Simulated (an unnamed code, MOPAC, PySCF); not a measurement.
Noncovalent pair: GeH4 (SMILES [GeH4]) (first 5 atoms) with H4OSi (SMILES O[SiH3]); geometry from B3LYP-D3(BJ)/def2-TZVP.
(charge 0, multiplicity 1):
```xyz
11

Ge     0.3934    -0.3922     0.4431
H     -0.9029    -1.1927     0.6254
H      1.3711    -0.7001     1.5841
H      0.0843     1.1101     0.4010
H      1.0438    -0.8014    -0.8926
O     -0.9202     0.4425     3.2962
Si    -0.1468     0.3268     4.7545
H     -1.8222     0.7705     3.2751
H     -0.0362     1.6504     5.4154
H      1.1962    -0.2023     4.4523
H     -0.8612    -0.5915     5.6750
```

Monomers are frozen at their geometry in the pair; levels with a basis set take the counterpoise correction. Rows marked so take none.

Correlated levels freeze the cores. Filled d and f shells under p-block atoms count as core. CBS(a, b) extrapolates the correlation energy as X⁻³ and adds the Hartree–Fock energy of set b. Rows in 3-21G, 6-31G*, STO-3G carry no dispersion term and start afresh at each structure (6-31G* with six Cartesian d functions); the Pople sets are all-electron and without relativity. MP2/6-31G* freezes PySCF's default core, which leaves 3d correlated. The state reached by AM1, PM6 isn't checked.

Run with the unnamed code (Gaussian basis) for Hartree–Fock, density functionals and correlated methods; MOPAC for AM1, PM6 (differences of heats of formation); PySCF for 3-21G rows, 6-31G* rows, STO-3G rows, the dispersion terms. Each number belongs to the level named beside it.

Other levels give for the interaction energy: PBE/def2-TZVPPD -2.1; B3LYP/def2-TZVPPD 0.6; B3LYP-D3(BJ)/def2-TZVPPD -7.6; wB97M-V/def2-TZVPPD -7.1; MP2/CBS(def2-TZVPPD, def2-QZVPPD) + ΔCCSD(T)/def2-SVPD -7.1 kJ/mol.

Common cheap choices:

```
level                            interaction energy (kJ/mol)  less -7.1 (MP2/CBS(def2-TZVPPD, def2-QZVPPD) + ΔCCSD(T)/def2-SVPD)
-------------------------------  ---------------------------  ------------------------------------------------------------------
AM1                                                      0.6                                                                 7.7
PM6                                                    222.7                                                               229.8
HF/STO-3G (no counterpoise)                             -2.7                                                                 4.4
HF/3-21G (no counterpoise)                             -19.1                                                               -12.0
B3LYP/6-31G*                                             1.6                                                                 8.7
B3LYP/6-31G* (no counterpoise)                          -4.1                                                                 3.0
M06-2X/6-31G* (no counterpoise)                        -12.7                                                                -5.6
MP2/6-31G*                                              -1.1                                                                 6.0
```

The unnamed code is a program for electronic structure.
